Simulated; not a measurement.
Problem. Method: Dirac Kohn-Sham, PBE, spin-unpolarised, spherical densities, finite nucleus; open shells are shared between the two j in proportion to 2j + 1; Fermi nuclear charge, rms radius of each element as measured or else 0.836 A^(1/3) + 0.57 fm; computed with a radial shooting solver on a logarithmic mesh with Libxc functionals. Each species is in its NIST ground configuration. Rank No2+, Np2+, U2+, Pu2+, Th2+, Bk2+, Pa2+, Cf2+, Ac2+, Lr2+, Fm2+, Am2+, Md2+, Cm2+, Es2+ by mean radius of the outermost orbital (bohr), largest first.

Solution. Ac2+ 3.71, Lr2+ 3.00, Th2+ 2.92, Pa2+ 2.86, U2+ 1.91, Np2+ 1.87, Pu2+ 1.84, Am2+ 1.80, Cm2+ 1.77, Bk2+ 1.75, Cf2+ 1.72, Es2+ 1.70, Fm2+ 1.68, Md2+ 1.65, No2+ 1.63.

Timing: 30 timed runs behind this took 0.22 to 0.28 s of wall time each (median 0.26 s), on one thread (processor not recorded).
